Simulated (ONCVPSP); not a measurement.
What one change does to a pseudopotential (Pa, ONCV)

* Element: protactinium
* Generator: ONCVPSP 4.0.1
* Type: optimised norm-conserving Vanderbilt (ONCV)
* Functional: revPBE
* Relativity: scalar-relativistic
* Frozen core: [Xe] 4f14 5d10
* Valence charge: 13
* Reference configuration: 5f2 6s2 6p6 6d1 7s1.75 7p0.25
* Partial waves: 6s+7s: rc 2.40 bohr, ncon 4, nbas 7, qcut 5.1 1/bohr, 2 projectors; 6p+7p: rc 2.75 bohr, ncon 3, nbas 6, qcut 4.9 1/bohr, 2 projectors; 6d: rc 4.00 bohr, ncon 4, nbas 9, qcut 4.2 1/bohr, 2 projectors, debl 3.4 Ha; 5f: rc 2.10 bohr, ncon 4, nbas 9, qcut 7.7 1/bohr, 1 projector
* Local potential: polynomial inside 1.40 bohr (lpopt 1, dvloc0 3 Ha)
* Core correction: none

Change: s: qcut 6.4; p: qcut 6.2; d: qcut 5.3; f: qcut 9.7.

Cutoffs: the cutoffs (Ha) at which the residual kinetic energy of the hardest occupied pseudo-wave falls to 1 and 0.1 mHa per electron; they do not see the model core or the augmentation charge, which bear on the density cutoff. Errors are all-electron minus pseudo energies relative to the spin-unpolarised reference configuration.

Problem. How do hardness, ghosts and transferability respond?

Solution. The potential gets harder (25 Ha and 27 Ha → 31 Ha and 36 Ha); of the 4 tests that both files solve, the error grows in 0 and shrinks in 2 by more than 15 % and 0.3 meV (median size 6.6 → 5.6 meV); the range in which the d phases agree narrows (upper end 4.7 → 0.4); neither file shows a bound ghost.

```csv
quantity,base,changed
"cutoff, loose",25 Ha,31 Ha
"cutoff, tight",27 Ha,36 Ha
loose cutoff by channel,"s 9.2 Ha, p 4.5 Ha, d 4.5 Ha, f 25 Ha","s 12 Ha, p 8.9 Ha, d 4.6 Ha, f 31 Ha"
bound ghosts,none,none
GHOST(+) flags under 300 eV,"s at 47.0 eV, p at 85.6 eV",s at 51.5 eV
"error for 5f2 6s2 6p6 6d1 7s2 7p0, meV [ΔE -0.75 eV]",+0.3,+0.4
"error for 5f2 6s2 6p6 6d1 7s1 7p0, meV [ΔE 5.77 eV]",-3.5,-3.3
"error for 5f2 6s2 6p6 6d1 7s0 7p0, meV [ΔE 17.46 eV]",-9.6,-7.8
"error for 5f1 6s2 6p6 6d2 7s1 7p0, meV [ΔE 7.24 eV]",+149,+92
s: phases at 2.44 bohr within 0.05 rad from the reference energy up to (Ha; the scan ends near 5),1.7,1.9
p: phases at 2.79 bohr within 0.05 rad from the reference energy up to (Ha; the scan ends near 5),2.6,3.3
d: phases at 4.06 bohr within 0.05 rad from the reference energy up to (Ha; the scan ends near 5),4.7,0.4
f: phases at 2.13 bohr within 0.05 rad from the reference energy up to (Ha; the scan ends near 5),1.0,1.2
```

Of two timed runs behind this, the shorter needed 6.4 s of wall time and the longer 6.9 s, on one thread (processor not recorded).
